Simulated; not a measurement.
Reactions of C₃H₁₀BN, SMILES `CC(C)BN`.

Program: an electronic-structure code. Geometries: PBE0-D4/def2-TZVP. ΔE: electronic, gas phase. CCSD(T)/CBS adds triple-zeta CCSD(T) − MP2 to the extrapolated MP2 energy (def2 sets, frozen cores). This one scheme is used for every species. Elements past krypton have def2 core potentials. For Sn outer-core shells are correlated without core-valence functions, which leaves a few kJ/mol of doubt a bond. Each species was taken in one conformer, which may not be the lowest.

(1) Order these by ΔE at CCSD(T)/CBS, lowest first. (Best estimate.)
A. `CC(C)BN` + `PS` → `NBPS` + `CCC`
B. `CC(C)BN` + `CC(C)[O][Sn][OH]` → `CC(C)[O][Sn][O]C(C)C` + `BN`
C. `CC(C)BN` + `O[SiH3]` → `NBO[SiH3]` + `CCC`
D. `CC(C)BN` + NH₃ → `NBN` + `CCC`
E. `CC(C)BN` + `C#C` → `C#CBN` + `CCC`

Largest T1 diagnostic: 0.016, for `CC(C)[O][Sn][OH]`.

## Answers

(1) C (-30.4 kcal/mol), D (-22.8 kcal/mol), E (-13.9 kcal/mol), A (-3.2 kcal/mol), B (+11.2 kcal/mol).

Wall-clock times of runs on species here: PBE0-D4/def2-TZVP vibrational analysis (11 runs), 6 s to 3.7 min each. They ran on 2 to 4 threads of AMD EPYC 7R13 or Arm Neoverse V1 (where recorded). Some shared hosts; development build.
